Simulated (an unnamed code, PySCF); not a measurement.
C6H8, SMILES C1CCC1C#C. Atoms are numbered in the order given.

```xyz
14

C      2.6980     0.1489     0.0000
C      1.5277    -0.1683     0.0000
C      0.1168    -0.5178     0.0000
C     -0.8228     0.0979     1.0835
C     -1.9196     0.2358     0.0000
C     -0.8228     0.0979    -1.0835
H      3.7352     0.4245     0.0000
H      0.0121    -1.6161     0.0000
H     -0.4445     1.0760     1.4153
H     -1.0352    -0.5206     1.9680
H     -2.6050    -0.6260     0.0000
H     -2.5192     1.1577     0.0000
H     -1.0352    -0.5206    -1.9680
H     -0.4445     1.0760    -1.4153
```

Geometry optimised at B3LYP-D3(BJ)/def2-SVP.

Two levels are set side by side: PBE-D3(BJ)/def2-SVP (unnamed code) and B3LYP-D3(BJ)/def2-SVP (unnamed code). Each level has its own optimised geometry; the coordinates shown are those of the second. Frequencies come from the Hessian of PySCF at each geometry. Differences are taken from unrounded values.

```tsv
quantity	B3LYP-D3(BJ)	PBE-D3(BJ)	PBE-D3(BJ) minus B3LYP-D3(BJ)
mean bond length (Å)	1.261	1.267	0.006
bond C1–C2 (Å)	1.212	1.224	0.012
bond C2–C3 (Å)	1.453	1.452	-0.001
bond C3–C4 (Å)	1.561	1.564	0.003
bond C3–C6 (Å)	1.561	1.564	0.003
bond C4–C5 (Å)	1.548	1.549	0.001
bond C5–C6 (Å)	1.548	1.549	0.001
bond C1–H7 (Å)	1.073	1.081	0.007
bond C3–H8 (Å)	1.103	1.112	0.009
bond C4–H9 (Å)	1.100	1.108	0.008
bond C4–H10 (Å)	1.100	1.108	0.008
bond C5–H11 (Å)	1.101	1.109	0.008
bond C5–H12 (Å)	1.100	1.108	0.008
bond C6–H13 (Å)	1.100	1.108	0.008
bond C6–H14 (Å)	1.100	1.108	0.008
highest harmonic wavenumber (cm⁻¹)	3472	3409	-63
mean harmonic wavenumber (cm⁻¹)	1461	1422	-39
zero-point energy (kcal/mol)	75.20	73.20	-2.00
```

Exact exchange shortens and stiffens bonds; PBE has none. Differences between two approximate levels are no errors against the true value.
